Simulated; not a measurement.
Starting geometry of a relaxation: [SnH(OH)2]+, start shape: trigonal planar.

```xyz
6

Sn     0.4815     0.0000     0.2930
H      2.2375     0.0000     0.2930
O     -0.5773     1.8338     0.2930
H     -0.7822     2.1888    -0.5861
O     -0.5773    -1.8338     0.2930
H     -0.7822    -2.1888    -0.5861
```
Charge +1, spin multiplicity 1.

Level of theory: PBE/def2-TZVP with def2 ECPs, restricted as run.

After 10 energy evaluations the energy has fallen by 26.9 kcal/mol and the intended bonds are there, in a shape that is trigonal planar. The end point (C2v): minimum.

Final distances Sn1–H2 1.687 Å, Sn1–O3 1.923 Å, Sn1–O5 1.923 Å; angles at Sn1 120, 120, 121°.

Another start of this set ends 0.47 kcal/mol lower at this level (trigonal planar; that end against this one: less even bond angles at Sn; H–O–Sn–O torsions 0/180° against 0°; Cs). Bonds are judged by distance (1.2 times the sum of covalent radii, 1.32 for bridging hydrogen, 1.5 where pieces are held stiffly; atoms across a flat four-ring of two O, N, S or halogen bridges, and doubly bridged s-block atoms, are not joined).
